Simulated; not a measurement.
Computed with an electronic-structure code on PBE0-D4/def2-TZVP structures; ΔE is electronic, products minus reactants. CBS: MP2 limit from def2 TZ/QZ plus the TZ coupled-cluster correction, frozen cores. This one scheme is used for every species. Functionals use def2-TZVPP. Elements past krypton have def2 core potentials. For Sb outer-core shells are correlated without core-valence functions, which leaves a few kJ/mol of doubt a bond. One conformer a species, not always the lowest.

`CN[Si](F)(F)Cl` + `[SH][SbH2]` → `C[S][SbH2]` + `N[Si](F)(F)Cl`  (substitution at a C–N bond)

Problem. Is it downhill or uphill in electronic energy at CCSD(T)/CBS, and by how much? (An estimate is asked.)

Solution. The program gave: Downhill: ΔE = -23.7 kJ/mol.

Problem. What do these levels give: r2SCAN0-D4, ωB97M-V, PBE-QIDH, MP2/def2-SVP, MP2/def2-TZVPP, MP2/def2-QZVPP? (Best estimate.)

Solution. The calculation gave: r2SCAN0-D4 -22.8, ωB97M-V -20.6, PBE-QIDH -22.9, MP2/def2-SVP -7.4, MP2/def2-TZVPP -25.4, MP2/def2-QZVPP -27.2 kJ/mol.

Largest T1 diagnostic among the species: 0.013.

At CCSD(T), def2-SVP lies +21.3 kJ/mol from the extrapolated value and def2-TZVPP +3.3 kJ/mol. From BLYP to BHLYP (50 % exact exchange), in def2-TZVPP and without D4, ΔE moves by +3.2 kJ/mol.

Wall times of runs on species here (5 to 10 atoms): PBE0-D4/def2-TZVPP single point (4 runs), 1.4 to 8.5 s each; PBE0-D4/def2-TZVP vibrational analysis (3 runs), 34 s to 2.6 min each. They ran on 2 to 4 threads of Arm Neoverse V1 or Arm Neoverse V2 (where recorded). Some hosts were shared, so the times are rough. The program was a development build.
